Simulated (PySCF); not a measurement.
H$_{8}$Al$_{2}$N$_{2}$, singlet, geometry from GFN2-xTB (such geometries of metal compounds can be far from the true shape). Base run: CCSD(T)/STO-3G (PySCF).

The PySCF input:
```python
from pyscf import gto, scf, cc

mol = gto.M(
    atom='''
Al    1.39949262   -0.05426452   -0.08274767
Al   -1.40111395    0.05296653   -0.04945354
N     0.05337804    1.37265643    0.06906683
H     0.07660763    2.17480882   -0.56043430
H     0.07974619    1.76790285    1.01410143
H     2.23319363   -0.07263054    1.22511740
H     2.02818604   -0.09276494   -1.49292128
N    -0.05133783   -1.37102310    0.09728935
H    -0.08980404   -2.18537348   -0.51558383
H    -0.05442858   -1.74763430    1.05026356
H    -2.20249696    0.09720542    1.27784972
H    -2.06420809    0.06392672   -1.44427014
''',
    basis='sto-3g',
    verbose=4,
)

mf = scf.RHF(mol)
mf.kernel()

mycc = cc.CCSD(mf)
mycc.kernel()
et = mycc.ccsd_t()
print('E(CCSD(T)) = %.10f' % (mycc.e_tot + et))
```

Variants of this job, named by their change:

```
change                                ΔE vs base (kcal/mol)  MP2 correlation (Eh)  CC correlation without the perturbative part (Eh)  basis functions
------------------------------------  ---------------------  --------------------  -------------------------------------------------  ---------------
base                                                  0.000              -0.18429                                           -0.23197               36
method = cisd                                         15.93                     -                                                  -               36
cc.conv_tol = 1e-9                                    0.000              -0.18429                                           -0.23197               36
cc.iterative_damping = 0.8                            0.000              -0.18429                                           -0.23197               36
cc.direct = True                                      0.000              -0.18429                                           -0.23197               36
cc.level_shift = 0.2                                  0.000              -0.18429                                           -0.23197               36
method = ccsd                                          2.27              -0.18429                                           -0.23197               36
frozen = 11                                            9.79              -0.16840                                           -0.21704               36
cc.conv_tol = 1e-5                                    0.000              -0.18429                                           -0.23197               36
density fitting = JK and correlation                 -0.469              -0.18419                                           -0.23186               36
```
